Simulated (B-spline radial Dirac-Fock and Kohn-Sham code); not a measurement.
# Conversion-electron coefficients: Rn, 231 keV

Z = 86 (radon), transition energy 231 keV. Method: a Dirac-Hartree-Slater potential of the neutral atom with a Latter tail (no hole, which puts coefficients of high multipoles low close above an edge), finite nucleus with surface currents. Computed with a radial finite-basis atomic code. Subshells that would emit electrons below 1 keV are left out.

| subshell | electron energy (keV) | E3 | E4 | M1 | M2 | M4 |
| --- | --- | --- | --- | --- | --- | --- |
| K | 132.60 | 0.307 | 0.808 | 1.00 | 3.70 | 25.7 |
| L1 | 212.95 | 0.125 | 0.865 | 0.162 | 0.884 | 17.7 |
| L2 | 213.66 | 1.17 | 9.88 | 0.0184 | 0.131 | 4.71 |
| L3 | 216.38 | 0.467 | 3.51 | 0.00110 | 0.0957 | 21.7 |
| M1 | 226.52 | 0.0358 | 0.269 | 0.0380 | 0.220 | 5.10 |
| M2 | 226.84 | 0.321 | 2.83 | 0.00484 | 0.0357 | 1.39 |
| M3 | 227.46 | 0.132 | 1.01 | 0.000294 | 0.0271 | 6.85 |
| M4 | 227.98 | 0.00286 | 0.112 | 9.99e-06 | 0.000429 | 0.162 |
| M5 | 228.11 | 0.00295 | 0.0775 | 6.52e-06 | 3.94e-05 | 0.171 |
| N1 | 229.90 | 0.00997 | 0.0765 | 0.0101 | 0.0594 | 1.42 |
| N2 | 230.07 | 0.0856 | 0.761 | 0.00128 | 0.00950 | 0.377 |
| N3 | 230.23 | 0.0348 | 0.268 | 7.67e-05 | 0.00717 | 1.86 |
| N4 | 230.43 | 0.000833 | 0.0331 | 2.89e-06 | 0.000126 | 0.0483 |
| N5 | 230.46 | 0.000859 | 0.0228 | 1.86e-06 | 1.13e-05 | 0.0507 |
| N6 | 230.76 | 1.33e-06 | 1.88e-05 | 8.20e-09 | 6.48e-08 | 0.000117 |
| N7 | 230.76 | 7.98e-07 | 2.40e-05 | 8.96e-09 | 4.34e-08 | 2.11e-05 |
| total |  | 2.73 | 20.8 | 1.24 | 5.19 | 88.3 |

Question: For a pure M1 transition, what fraction of decays emits a photon?

Answer: 1/(1 + α) = 0.447 with the total α = 1.24; the total includes the outer subshells that are not listed.
